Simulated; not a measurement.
`FB(F)C[SiH3]` + `N[CH2][ZnH]` → `N[CH]([SiH3])[ZnH]` + `CB(F)F`  (formal exchange of groups at the Si–C bond)

Program: an electronic-structure code. Geometries: PBE0-D4/def2-TZVP. ΔE: electronic, gas phase. CCSD(T)/CBS is the MP2 limit (def2-TZVPP, def2-QZVPP) plus CCSD(T) − MP2 in def2-TZVPP, frozen cores. Functionals use def2-TZVPP. Scalar relativity is left out up to krypton. Each species was taken in one conformer, which may not be the lowest.

```csv
species,ωB97M-V energy (Eh)
`FB(F)C[SiH3]`,-555.29528
`N[CH2][ZnH]`,-1875.11350
`N[CH]([SiH3])[ZnH]`,-2165.78785
`CB(F)F`,-264.61681
```

Q: Work out ΔE.

A: ΔE = (-2165.78785) + (-264.61681) − (-555.29528) − (-1875.11350) = 0.00412 Eh = +10.8 kJ/mol. CCSD(T)/CBS gives +9.7 kJ/mol.

Largest T1 diagnostic among the species: 0.014.

The D4 term adds −3.5 kJ/mol with B3LYP and −1.8 kJ/mol with PBE0; it sums over pairs of atoms, weighted by their polarisabilities, and B3LYP, whose exchange is more repulsive, gets the larger term. In def2-TZVPP, CCSD(T) changes the Hartree–Fock value by −8.1 kJ/mol (the triples alone add −2.2 kJ/mol) and MP2 by −8.3 kJ/mol. From PBE to PBE0 (25 % exact exchange), in def2-TZVPP and without D4, ΔE moves by +4.3 kJ/mol.

B3LYP here is the variant with VWN-RPA as its local correlation; programs differ in this.

Wall-clock times of runs on species here (7 to 11 atoms): PBE0-D4/def2-TZVPP single point (4 runs), 1.1 to 4 s each on 2 to 4 threads; CCSD(T)/def2-TZVPP single point (2 runs), 23 s to 2 min each on 4 threads. They ran on Arm Neoverse V1 or Arm Neoverse V2. The hosts were shared, and the program was a development build.
